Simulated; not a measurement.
Calculated with an electronic-structure code (gas phase, PBE0-D4/def2-TZVP geometries, no zero-point term in ΔE). CCSD(T)/CBS is the MP2 limit (def2-TZVPP, def2-QZVPP) plus CCSD(T) − MP2 in def2-TZVPP, frozen cores. DFT in def2-TZVPP. B3LYP here is the variant with VWN-RPA as its local correlation; programs differ in this. One conformer a species, not always the lowest.

Consider the isomerisation: `C=CSBO` → `BCC(O)=S`.

Problem. Is it downhill or uphill in electronic energy at CCSD(T)/CBS, and by how much? (Best estimate.)

Solution. The program gave: Uphill: ΔE = +53.1 kcal/mol.

Problem. What do these levels give: r2SCAN-D4, B3LYP-D4, r2SCAN, PBE0, B3LYP, MP2/def2-TZVPP, CCSD/def2-TZVPP, HF/def2-QZVPP, MP2/def2-QZVPP, HF/CBS(def2), MP2/CBS(def2), CCSD/CBS(def2)? (Estimate.)

Solution. Computed: r2SCAN-D4 50.6, B3LYP-D4 52.4, r2SCAN 50.6, PBE0 50.7, B3LYP 52.1, MP2/def2-TZVPP 52.9, CCSD/def2-TZVPP 53.1, HF/def2-QZVPP 52.8, MP2/def2-QZVPP 53.1, HF/CBS(def2) 52.8, MP2/CBS(def2) 53.4, CCSD/CBS(def2) 53.6 kcal/mol.

Largest T1 diagnostic among the species: 0.016.

From PBE to PBE0 (25 % exact exchange), in def2-TZVPP and without D4, ΔE moves by +0.9 kcal/mol.

Wall times of runs on species here (10 atoms): PBE0-D4/def2-TZVPP single point (2 runs), 2.6 s each; r2SCAN-D4/def2-TZVPP single point (2 runs), 4.5 to 4.7 s each; MP2/def2-QZVPP single point (2 runs), 20 to 21 s each; CCSD(T)/def2-TZVPP single point (2 runs), 1.8 to 1.9 min each. They ran on 4 threads of Arm Neoverse V1. The hosts were shared, and the program was a development build.
